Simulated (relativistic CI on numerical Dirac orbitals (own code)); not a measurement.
# Energy levels of Mc⁶⁷⁺

Calculated at this level of theory: Dirac-Coulomb-Breit CI, orbitals from a KLI potential per configuration, a model potential for QED, unscaled Slater integrals (own radial code, finite nucleus).

CI space (outside the closed core [Ar] 3d10): 4s²4p⁶4d¹⁰4f², 4s²4p⁶4d⁹4f³, 4s²4p⁶4d¹⁰4f5s, 4s²4p⁵4d¹⁰4f³, 4s²4p⁶4d¹⁰5s², 4s²4p⁶4d¹⁰4f5p, 4s²4p⁶4d⁹4f²5s, 4s4p⁶4d¹⁰4f³, 4s²4p⁶4d¹⁰5s5p, 4s²4p⁶4d¹⁰4f5d, 4s²4p⁶4d⁹4f²5p, 4s²4p⁶4d¹⁰4f5f, 4s²4p⁶4d¹⁰4f5g, 4s²4p⁶4d¹⁰5p5d, 4s²4p⁵4d¹⁰4f²5s, 4s²4p⁶4d¹⁰4f6s, 4s²4p⁶4d¹⁰4f6p, 4s²4p⁶4d¹⁰4f6d, 4s²4p⁶4d¹⁰4f6g, 4s4p⁶4d¹⁰4f5s², 4s²4p⁶4d¹⁰4f7s, 4s²4p⁶4d¹⁰5s5d, 4s²4p⁶4d⁹5s²5d, 4s²4p⁶4d¹⁰5p², 4s²4p⁶4d⁹5s5p², 4s²4p⁶4d¹⁰5d², 4s²4p⁶4d⁹5s5d². Double excitations out of closed p, d and f shells are left out; levels of such configurations are missing from the list, as are those of other unlisted configurations, and high levels can miss mixing partners.

The lowest level is 4s²4p⁶4d¹⁰4f² ³H4, with 78 % of that term; Hund's rules for 4s²4p⁶4d¹⁰4f² give ³H with J = 4, in agreement.

| No. | Configuration | Term | J | E (eV) | % | Next component (%) | Landé g |
| --- | --- | --- | --- | --- | --- | --- | --- |
| 1 | 4s²4p⁶4d¹⁰4f² | ³H | 4 | 0.000 | 78 | 20 ¹G | 0.838 |
| 2 | 4s²4p⁶4d¹⁰4f² | ³F | 2 | 7.138 | 63 | 32 ¹D | 0.805 |
| 3 | 4s²4p⁶4d¹⁰4f² | ³P | 0 | 25.714 | 67 | 33 ¹S |  |
| 4 | 4s²4p⁶4d¹⁰4f² | ³H | 5 | 51.895 | 100 |  | 1.021 |
| 5 | 4s²4p⁶4d¹⁰4f² | ¹G | 4 | 55.291 | 42 | 38 ³F | 1.045 |
| 6 | 4s²4p⁶4d¹⁰4f² | ³F | 3 | 55.979 | 100 |  | 1.071 |
| 7 | 4s²4p⁶4d¹⁰4f² | ¹I | 6 | 64.229 | 76 | 24 ³H | 1.029 |
| 8 | 4s²4p⁶4d¹⁰4f² | ³P | 2 | 64.670 | 52 | 28 ³F | 1.158 |
| 9 | 4s²4p⁶4d¹⁰4f² | ³P | 1 | 69.988 | 100 |  | 1.490 |
| 10 | 4s²4p⁶4d¹⁰4f² | ³H | 6 | 107.721 | 76 | 24 ¹I | 1.114 |
| 11 | 4s²4p⁶4d¹⁰4f² | ³F | 4 | 109.060 | 59 | 37 ¹G | 1.130 |
| 12 | 4s²4p⁶4d¹⁰4f² | ¹D | 2 | 119.092 | 49 | 42 ³P | 1.168 |
| 13 | 4s²4p⁶4d¹⁰4f² | ¹S | 0 | 137.345 | 67 | 33 ³P |  |
| 14 | 4s²4p⁶4d⁹4f³ | ³G° | 4 | 408.822 | 22 | 21 ⁵H° | 0.911 |
| 15 | 4s²4p⁶4d⁹4f³ | ⁵H° | 3 | 410.920 | 35 | 25 ³G° | 0.757 |
| 16 | 4s²4p⁶4d⁹4f³ | ⁵G° | 2 | 412.061 | 61 | 33 ³F° | 0.481 |
| 17 | 4s²4p⁶4d⁹4f³ | ³H° | 5 | 412.602 | 23 | 21 ³I° | 0.932 |
| 18 | 4s²4p⁶4d⁹4f³ | ³L° | 7 | 415.231 | 33 | 21 ³K° | 0.953 |
| 19 | 4s²4p⁶4d⁹4f³ | ³K° | 6 | 415.400 | 25 | 22 ³I° | 0.944 |
| 20 | 4s²4p⁶4d⁹4f³ | ³D° | 2 | 417.200 | 29 | 18 ³P° | 1.138 |
| 21 | 4s²4p⁶4d⁹4f³ | ³P° | 1 | 420.073 | 28 | 20 ⁵D° | 1.252 |
| 22 | 4s²4p⁶4d⁹4f³ | ³G° | 4 | 422.348 | 27 | 18 ³F° | 1.028 |
| 23 | 4s²4p⁶4d⁹4f³ | ³F° | 3 | 425.056 | 26 | 23 ³D° | 1.094 |
| 24 | 4s²4p⁶4d⁹4f³ | ³P° | 0 | 428.991 | 48 | 45 ⁵D° |  |
| 25 | 4s²4p⁶4d⁹4f³ | ³F° | 3 | 434.867 | 24 | 16 ⁵G° | 1.021 |
| 26 | 4s²4p⁶4d⁹4f³ | ³H° | 5 | 435.535 | 25 | 18 ³I° | 1.005 |
| 27 | 4s²4p⁶4d⁹4f³ | ³P° | 1 | 437.385 | 25 | 20 ⁵D° | 1.309 |
| 28 | 4s²4p⁶4d⁹4f³ | ³D° | 2 | 438.938 | 23 | 15 ³F° | 1.080 |
| 29 | 4s²4p⁶4d⁹4f³ | ³G° | 4 | 439.792 | 23 | 20 ³H° | 1.012 |
| 30 | 4s²4p⁶4d⁹4f³ | ⁵H° | 5 | 458.004 | 39 | 16 ⁵G° | 1.072 |

Energies count from the lowest computed level; ° marks odd parity.

The mean weight of the leading LS term, summed over parents, in these 30 levels is 48 %, and that of the leading jj configuration (from the same eigenvectors) 98 %, so jj coupling describes them better and the LS labels are nominal.

At this charge energies of transitions that change n are usually good to better than 1 %, and those within a shell (Δn = 0) to a few per cent.

LS names give the leading component of a level, which can be under half, so a name can repeat, a term be missing and a line seem to break the LS rules.

The calculation behind this needed 3.9 s on one thread of Intel Xeon Platinum 8375C (Ice Lake). The host was shared with other jobs, which can slow a run.
